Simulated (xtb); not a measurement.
C6H5, charge +1, triplet, at a GFN2-xTB geometry of the parent state (a state made from the parent by changing its charge; the spin is typed, not shown lowest); GFN1-xTB (xtb 6.7.1).

Input for xtb:
```
$ xtb mol.xyz --gfn 1 --chrg 1 --uhf 2 --json

# file mol.xyz
11

C     -1.20625571     0.30686346     0.01768822
C     -0.47037511     1.40125300     0.00954867
C      0.89466640     1.01448359    -0.01054969
C      1.25177523    -0.31844333    -0.01835571
C      0.30117292    -1.31869719    -0.00698579
C     -1.08274824    -1.00614870     0.01322593
H     -0.76997613     2.43505510     0.01592288
H      1.62193312     1.81476787    -0.01917587
H      2.30089124    -0.58533149    -0.03373968
H      0.55764352    -2.36923774    -0.01278488
H     -1.83990468    -1.77111870     0.02234774
```

Predict the main parts of the log of this xtb run.


```
   ID    Z sym.   atoms
    1    6 C      1-6
    2    1 H      7-11

           -------------------------------------------------
          |                Calculation Setup                |
           -------------------------------------------------

           -------------------------------------------------
          |                 G F N 1 - x T B                 |
           -------------------------------------------------

          ...................................................
          :                      SETUP                      :
          :.................................................:
          :  # basis functions                  34          :
          :  # atomic orbitals                  34          :
          :  # shells                           22          :
          :  # electrons                        28          :
          :  # halogen bonds                     0          :
          :  max. iterations                   250          :
          :  Hamiltonian                  GFN1-xTB          :
          :  restarted?                      false          :
          :  GBSA solvation                  false          :
          :  PC potential                    false          :
          :  electronic temp.          300.0000000     K    :
          :  accuracy                    1.0000000          :
          :  -> integral cutoff          0.2500000E+02      :
          :  -> integral neglect         0.1000000E-07      :
          :  -> SCF convergence          0.1000000E-05 Eh   :
          :  -> wf. convergence          0.2000000E-04 e    :
          :  Broyden damping             0.4000000          :
          :  net charge                          1          :
          :  unpaired electrons                  2          :
          ...................................................

 iter      E             dE          RMSdq      gap      omega  full diag
   1    -14.9709866 -0.149710E+02  0.908E+00    1.62       0.0  T
   2    -14.9807513 -0.976474E-02  0.553E+00    1.32       1.0  T
   3    -14.9505520  0.301993E-01  0.273E+00    2.02       1.0  T
   4    -14.9860331 -0.354811E-01  0.964E-01    1.55       1.0  T
   5    -14.9848913  0.114181E-02  0.936E-01    1.33       1.0  T
   6    -14.9914837 -0.659239E-02  0.339E-01    1.45       1.0  T
   7    -14.9919527 -0.468986E-03  0.216E-01    1.44       1.0  T
   8    -14.9922184 -0.265781E-03  0.849E-02    1.43       1.0  T
[...]
         :: total energy             -14.684318367899 Eh    ::
[...]
        34                          0.5617079              15.2849
      -------------------------------------------------------------
                  HL-Gap            0.0522490 Eh            1.4218 eV
             Fermi-level           -0.6075148 Eh          -16.5313 eV

  Mulliken/CM5 charges         n(s)   n(p)   n(d)
     1C     0.03054  0.02337   1.149  2.820  0.000
     2C     0.09419  0.04082   1.090  2.816  0.000
     3C     0.07974  0.02393   1.107  2.813  0.000
     4C     0.03483 -0.02081   1.077  2.889  0.000
     5C     0.07974  0.02393   1.107  2.813  0.000
     6C     0.09419  0.04082   1.090  2.816  0.000
     7H     0.12567  0.18186   0.874  0.000  0.000
     8H     0.11158  0.16780   0.888  0.000  0.000
     9H     0.11227  0.16862   0.888  0.000  0.000
    10H     0.11158  0.16780   0.888  0.000  0.000
    11H     0.12567  0.18186   0.874  0.000  0.000

Wiberg/Mayer (AO) data.
largest (>0.10) Wiberg bond orders for each atom

 ---------------------------------------------------------------------------
     #   Z sym  total        # sym  WBO       # sym  WBO       # sym  WBO
 ---------------------------------------------------------------------------
     1   6 C    3.186 --     6 C    1.461     2 C    1.461
     2   6 C    3.758 --     1 C    1.461     3 C    1.211     7 H    0.944
     3   6 C    3.751 --     4 C    1.389     2 C    1.211     8 H    0.955
     4   6 C    3.807 --     3 C    1.389     5 C    1.389     9 H    0.954
     5   6 C    3.751 --     4 C    1.389     6 C    1.211    10 H    0.955
     6   6 C    3.758 --     1 C    1.461     5 C    1.211    11 H    0.944
     7   1 H    0.988 --     2 C    0.944
     8   1 H    0.988 --     3 C    0.955
     9   1 H    0.987 --     4 C    0.954
    10   1 H    0.988 --     5 C    0.955
    11   1 H    0.988 --     6 C    0.944
 ---------------------------------------------------------------------------

Topologies differ in total number of bonds
Writing topology from bond orders to xtbtopo.mol

 dipole moment from electron density (au)
     X       Y       Z
   0.4059  -0.1033  -0.0060  total (Debye):    1.065

           -------------------------------------------------
          | TOTAL ENERGY              -14.684318367899 Eh   |
          | GRADIENT NORM               0.121151661046 Eh/α |
          | HOMO-LUMO GAP               1.421769010935 eV   |
           -------------------------------------------------

normal termination of xtb
```
